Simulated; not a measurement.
The multiplicity was assumed; other spin states weren't computed. def2 core potentials replace the inner electrons of Mo. The geometry has C4h symmetry (within 0.05 Å) and had no frequency check at the DFT level, so a distortion to lower symmetry isn't ruled out.

Cartesian coordinates (Å):
```xyz
90

Mo     0.0024     0.0042     1.0404
Mo     0.0006     0.0057    -1.0356
C      4.2360     0.4023     2.4102
C      2.8208    -0.1705     2.4303
N      2.1448    -0.0380     1.1522
C      2.8466    -0.0401     0.0004
N      2.1434    -0.0337    -1.1504
C      2.8182    -0.1553    -2.4302
C      4.2323     0.4200    -2.4071
C      4.9826    -0.1967    -1.2336
N      4.2527     0.0234     0.0000
C      4.9839    -0.2067     1.2311
H      4.1932     1.5055     2.2878
H      4.7676     0.1832     3.3590
H      2.8703    -1.2470     2.7357
H      2.2144     0.3380     3.2128
H      2.2102     0.3583    -3.2082
H      2.8694    -1.2291    -2.7440
H      4.1874     1.5221    -2.2759
H      4.7632     0.2096    -3.3581
H      5.9902     0.2602    -1.1216
H      5.1512    -1.2891    -1.4267
H      5.9921     0.2495     1.1212
H      5.1512    -1.3010     1.4159
C     -0.4000     4.2347     2.4166
C      0.1764     2.8208     2.4342
N      0.0451     2.1468     1.1551
C      0.0453     2.8501     0.0043
N      0.0400     2.1489    -1.1476
C      0.1600     2.8261    -2.4264
C     -0.4183     4.2390    -2.4010
C      0.1965     4.9888    -1.2261
N     -0.0216     4.2561     0.0061
C      0.2066     4.9860     1.2384
H     -1.5032     4.1892     2.2945
H     -0.1820     4.7655     3.3660
H      1.2528     2.8726     2.7394
H     -0.3304     2.2120     3.2158
H     -0.3524     2.2183    -3.2053
H      1.2337     2.8801    -2.7402
H     -1.5203     4.1917    -2.2702
H     -0.2087     4.7719    -3.3511
H     -0.2630     5.9950    -1.1124
H      1.2885     5.1607    -1.4189
H     -0.2525     5.9931     1.1302
H      1.3004     5.1562     1.4231
C     -4.2281    -0.4003     2.4166
C     -2.8143     0.1760     2.4352
N     -2.1403     0.0474     1.1558
C     -2.8437     0.0488     0.0051
N     -2.1428     0.0454    -1.1469
C     -2.8199     0.1668    -2.4255
C     -4.2325    -0.4119    -2.4006
C     -4.9824     0.2018    -1.2250
N     -4.2497    -0.0174     0.0070
C     -4.9795     0.2088     1.2396
H     -4.1828    -1.5033     2.2922
H     -4.7588    -0.1842     3.3666
H     -2.8659     1.2517     2.7429
H     -2.2054    -0.3326     3.2158
H     -2.2119    -0.3444    -3.2050
H     -2.8742     1.2409    -2.7380
H     -4.1849    -1.5140    -2.2707
H     -4.7658    -0.2016    -3.3503
H     -5.9886    -0.2579    -1.1118
H     -5.1544     1.2939    -1.4170
H     -5.9867    -0.2498     1.1308
H     -5.1493     1.3023     1.4266
C      0.4057    -4.2284     2.4105
C     -0.1701    -2.8144     2.4311
N     -0.0408    -2.1384     1.1528
C     -0.0427    -2.8403     0.0011
N     -0.0394    -2.1371    -1.1498
C     -0.1627    -2.8126    -2.4292
C      0.4166    -4.2250    -2.4072
C     -0.1955    -4.9771    -1.2324
N      0.0238    -4.2461     0.0007
C     -0.2031    -4.9778     1.2322
H      1.5087    -4.1832     2.2866
H      0.1891    -4.7604     3.3597
H     -1.2460    -2.8661     2.7381
H      0.3383    -2.2069     3.2129
H      0.3471    -2.2032    -3.2087
H     -1.2372    -2.8669    -2.7401
H      1.5189    -4.1770    -2.2784
H      0.2057    -4.7567    -3.3577
H      0.2653    -5.9831    -1.1210
H     -1.2877    -5.1498    -1.4237
H      0.2553    -5.9849     1.1219
H     -1.2967    -5.1476     1.4183
```
Charge 0, multiplicity 1.

Problem. What total energy, dipole moment and HOMO does PBE0-D3(BJ)/def2-SVP // PBE-D3(BJ)/def2-SVP give?

Solution. 
total energy: -1886.4241 Ha
dipole moment: 0.01 D
HOMO: -2.70 eV
